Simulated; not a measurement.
The numbers below are computed, except where a source is named.
Correlation energies from several functionals, in hartree. Species: Sg13+ [Rn] 5f7; Ga2+ [Ar] 3d10 4s1; Mc [Rn] 5f14 6d10 7s2 7p3; P4+ [Ne] 3s1; Lr+ [Rn] 5f14 7s2. Code: a radial shooting solver on a logarithmic mesh with Libxc functionals. Model: non-relativistic Kohn-Sham, exchange-only PBE, spin-polarised, spherical densities, point nucleus. Every spin shell is full or empty, so the densities are truly spherical. Functionals are evaluated on that one density, not self-consistently.

functional,Sg13+,Ga2+,Mc,P4+,Lr+
PW92,-10.555,-2.6608,-12.514,-0.93616,-11.047
PZ,-10.563,-2.6560,-12.532,-0.93330,-11.061
Wigner,-5.0332,-1.5306,-6.1763,-0.55040,-5.5398
PBEsol,-6.9368,-1.6046,-8.4569,-0.48240,-7.4052
LYP,-5.2912,-1.4180,-6.3883,-0.46519,-5.6803
P86,-6.9936,-1.5889,-8.5126,-0.46354,-7.4494
TPSS,-6.2167,-1.4035,-7.6067,-0.40818,-6.6508
revTPSS,-6.2540,-1.4238,-7.6595,-0.41733,-6.6992
SCAN,-6.2698,-1.4119,-7.6662,-0.40534,-6.7287
r2SCAN,-6.2776,-1.4203,-7.6682,-0.40918,-6.7333
B95,-7.9565,-1.6869,-9.5368,-0.49652,-8.3342
Tao-Mo,-6.1093,-1.3379,-7.4813,-0.36904,-6.5353

Run times: 5 timed runs behind this needed 0.18 to 0.55 s of wall time each (median 0.45 s), on one thread (processor not recorded).
